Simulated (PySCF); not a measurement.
Calculation: B3LYP-D3(BJ)/def2-TZVP in PySCF 2.14.0.

```python
import json, numpy as np
from pyscf import gto, dft
from fastk import lowrank_exchange
atoms = """
C      0.001667    -0.045855     0.002440
N     -0.049377     1.358650    -0.072293
H      0.938690    -0.428181    -0.430041
H     -0.054146    -0.385635     1.047743
H     -0.836834    -0.498981    -0.547849
"""
def scf(charge, spin, dm0=None):
    mol = gto.M(atom=atoms, basis='def2-tzvp', ecp={}, charge=charge, spin=spin, verbose=4, max_memory=1680)
    mf = dft.KS(mol, xc='b3lyp').density_fit(auxbasis="def2-universal-jkfit")
    mf.disp = 'd3bj'
    mf.grids.level = 3
    mf.conv_tol = 1e-8
    mf.max_cycle = 60
    mf.kernel(dm0)
    if not mf.converged:
        mf = mf.newton().run(mf.mo_coeff, mf.mo_occ).undo_soscf()
    return mf
mf = scf(0, 2)
lowrank_exchange(mf)  # same exchange matrices as the stock routine, built faster for response steps
mo, _, stable, _ = mf.stability(return_status=True)
if not stable:
    mf.kernel(mf.make_rdm1(mo, mf.mo_occ))
e, occ = np.ravel(mf.mo_energy), np.ravel(mf.mo_occ)
ev = 27.211386245988
occupied, empty = np.sort(e[occ > 0]) * ev, np.sort(e[occ == 0]) * ev
print("highest occupied levels (eV):", np.round(occupied[-6:], 3))
print("lowest empty levels (eV):", np.round(empty[:6], 3))
res = dict(converged=bool(mf.converged), energy=mf.e_tot, dispersion=float(mf.get_dispersion()) if mf.do_disp() else 0.0, nlc=bool(mf.do_nlc()), nao=mf.mol.nao, cycles=mf.cycles,
           occupied=occupied[-8:].tolist(), empty=empty[:8].tolist(), dipole=mf.dip_moment().tolist(), s2=float(mf.spin_square()[0]),
           mulliken=mf.mulliken_pop(verbose=3)[1].tolist(), meta_lowdin=mf.mulliken_meta(verbose=3)[1].tolist())
res["spin_pop"] = mf.mulliken_spin_pop(verbose=3)[1].tolist()
json.dump(res, open("result.json", "w"))
```

Output (fastk is a local helper that only speeds up exchange builds; the second block of atomic charges is the meta-Löwdin one):

```
nuclear repulsion = 30.6988649587657
number of shells = 34
number of NR pGTOs = 116
number of NR cGTOs = 80
basis = def2-tzvp
ecp = {}

******** <class 'pyscf.df.df_jk.DFUKS'> ********
method = DFUKS
initial guess = minao
damping factor = 0
level_shift factor = 0
DIIS = <class 'pyscf.scf.diis.CDIIS'>
diis_start_cycle = 1
diis_space = 8
diis_damp = 0
SCF conv_tol = 1e-08
SCF conv_tol_grad = None
SCF max_cycles = 60
direct_scf = False
number electrons alpha = 9  beta = 7
XC library pyscf.dft.libxc version 7.1.2
    S. Lehtola, C. Steigemann, M. J. T. Oliveira, and M. A. L. Marques,  SoftwareX 7, 1–5 (2018)
XC functionals = b3lyp
    P. J. Stephens, F. J. Devlin, C. F. Chabalowski, and M. J. Frisch,  J. Phys. Chem. 98, 11623 (1994)
radial grids:
    Treutler-Ahlrichs [JCP 102, 346 (1995); DOI:10.1063/1.469408] (M4) radial grids

becke partition: Becke, JCP 88, 2547 (1988); DOI:10.1063/1.454033
grids dens level: 3
symmetrized grids: False
small_rho_cutoff = 0
tot grids = 57448
******** <class 'pyscf.df.df.DF'> ********
auxbasis = def2-universal-jkfit
Calc dispersion correction with DFTD3.
Parameters: xc=b3lyp, version=d3bj, atm=False
init E= -94.4935148670463
  alpha nocc = 9  HOMO = -0.211881527114401  LUMO = 0.0298866147687633
  beta  nocc = 7  HOMO = -0.376539390750885  LUMO = -0.211881662847419

WARN: HOMO -0.211881527114401 >= LUMO -0.211881662847419

cycle= 1 E= -94.5745373002762  delta_E= -0.081  |g|= 0.157  |ddm|=  1.1
  alpha nocc = 9  HOMO = -0.2661333870571  LUMO = 0.0464069794332183
  beta  nocc = 7  HOMO = -0.321609397645258  LUMO = -0.0860132229664271
  HOMO = -0.266133387057  LUMO = -0.0860132229664  gap/eV = 4.90132
cycle= 2 E= -94.5868489188484  delta_E= -0.0123  |g|= 0.106  |ddm|= 0.193
  alpha nocc = 9  HOMO = -0.28016503667442  LUMO = 0.0410649475329343
  beta  nocc = 7  HOMO = -0.340729492414283  LUMO = -0.0908718032992325
  HOMO = -0.280165036674  LUMO = -0.0908718032992  gap/eV = 5.15093
cycle= 3 E= -94.5915257488795  delta_E= -0.00468  |g|= 0.0398  |ddm|= 0.0803
  alpha nocc = 9  HOMO = -0.283299159599235  LUMO = 0.0460618002833684
  beta  nocc = 7  HOMO = -0.34265488279889  LUMO = -0.0880137983025398
  HOMO = -0.283299159599  LUMO = -0.0880137983025  gap/eV = 5.31399
cycle= 4 E= -94.5923113137553  delta_E= -0.000786  |g|= 0.0108  |ddm|= 0.0359
  alpha nocc = 9  HOMO = -0.280197258572762  LUMO = 0.0453325433456122
  beta  nocc = 7  HOMO = -0.33773409722286  LUMO = -0.0832234924522863
  HOMO = -0.280197258573  LUMO = -0.0832234924523  gap/eV = 5.35993
cycle= 5 E= -94.5923664175129  delta_E= -5.51e-05  |g|= 0.00595  |ddm|= 0.0111
  alpha nocc = 9  HOMO = -0.282223657170505  LUMO = 0.0452311305826107
  beta  nocc = 7  HOMO = -0.339404280421725  LUMO = -0.0846652721831132
  HOMO = -0.282223657171  LUMO = -0.0846652721831  gap/eV = 5.37584
cycle= 6 E= -94.5923837796245  delta_E= -1.74e-05  |g|= 0.000559  |ddm|= 0.00511
  alpha nocc = 9  HOMO = -0.282110624654891  LUMO = 0.0452321395753295
  beta  nocc = 7  HOMO = -0.339235901935997  LUMO = -0.0845208997083047
  HOMO = -0.282110624655  LUMO = -0.0845208997083  gap/eV = 5.37669
cycle= 7 E= -94.5923840384178  delta_E= -2.59e-07  |g|= 0.00012  |ddm|= 0.00071
  alpha nocc = 9  HOMO = -0.282131876645146  LUMO = 0.045244529803341
  beta  nocc = 7  HOMO = -0.339241839395854  LUMO = -0.0845365093724095
  HOMO = -0.282131876645  LUMO = -0.0845365093724  gap/eV = 5.37684
cycle= 8 E= -94.5923840534305  delta_E= -1.5e-08  |g|= 3.14e-05  |ddm|= 0.00019
  alpha nocc = 9  HOMO = -0.282131515428159  LUMO = 0.0452406734756181
  beta  nocc = 7  HOMO = -0.339240498524358  LUMO = -0.0845366083517814
  HOMO = -0.282131515428  LUMO = -0.0845366083518  gap/eV = 5.37683
cycle= 9 E= -94.5923840543317  delta_E= -9.01e-10  |g|= 7.27e-06  |ddm|= 4.66e-05
  alpha nocc = 9  HOMO = -0.282130334964364  LUMO = 0.0452411638978631
  beta  nocc = 7  HOMO = -0.339238805880399  LUMO = -0.0845354562250176
  HOMO = -0.282130334964  LUMO = -0.084535456225  gap/eV = 5.37683
Extra cycle  E= -94.5923840543864  delta_E= -5.47e-11  |g|= 3.43e-06  |ddm|= 1.03e-05
converged SCF energy = -94.5923840543864  <S^2> = 2.0076872  2S+1 = 3.0051205
uhf_internal: lowest eigs of H = [0.30214221 0.30215332 0.54671341]
<class 'pyscf.df.df_jk.DFUKS'> wavefunction is stable in the internal stability analysis
highest occupied levels (eV): [-11.97  -11.97  -10.316  -9.231  -7.677  -7.677]
lowest empty levels (eV): [-2.3   -2.3    1.158  1.231  2.693  2.826]
Calc dispersion correction with DFTD3.
Parameters: xc=b3lyp, version=d3bj, atm=False
Dipole moment(X, Y, Z, Debye):  0.08059, -2.21771,  0.11800
 ** Mulliken atomic charges   ( Nelec_alpha | Nelec_beta ) **
charge of  0C =     -0.23247  (     3.05942      3.17305 )
charge of  1N =     -0.17172  (     4.51908      2.65263 )
charge of  2H =      0.13473  (     0.47383      0.39144 )
charge of  3H =      0.13473  (     0.47383      0.39143 )
charge of  4H =      0.13473  (     0.47383      0.39144 )
 ** Mulliken pop alpha/beta on meta-lowdin orthogonal AOs **
 ** Mulliken atomic charges   ( Nelec_alpha | Nelec_beta ) **
charge of  0C =     -0.23834  (     3.07209      3.16626 )
charge of  1N =     -0.16068  (     4.52008      2.64060 )
charge of  2H =      0.13301  (     0.46928      0.39772 )
charge of  3H =      0.13301  (     0.46928      0.39771 )
charge of  4H =      0.13301  (     0.46928      0.39771 )
 ** Mulliken Spin Density (per atom)  **
spin density of  0 C =     -0.11364
spin density of  1 N =      1.86645
spin density of  2 H =      0.08240
spin density of  3 H =      0.08240
spin density of  4 H =      0.08240
```

Cost: around 22 core-seconds (rough).
